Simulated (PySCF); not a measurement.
Al2(mu-F)2(OH)4 (Al2F2H4O4), SMILES [OH][Al]([OH])[F].[OH][Al]([OH])[F] (of the two monomers; the molecule is their bridged dimer), neutral, multiplicity 1.

The structure is a stationary point at B3LYP-D3(BJ)/def2-SVP. The isomer is the one that the SMILES or the coordinates give; other isomers of the formula were not compared. Other conformers were not sampled.

Level of theory: PBE/def2-TZVP in PySCF.

Gas-phase values at a fixed geometry.

Computed frontier levels, gap, dipole moment:
```
Item                                                                                                           Result
---------------------------------------------------------------------------------------------  ----------------------
highest occupied level                                                                                       -7.27 eV
lowest empty level                                                                                           -1.30 eV
orbital gap                                                                                                   5.97 eV
dipole moment                                                                                                  0.00 D
quadrupole, principal values (traceless, Buckingham form, about the centre of nuclear charge)  -4.60, -2.64, 7.24 D·Å
```
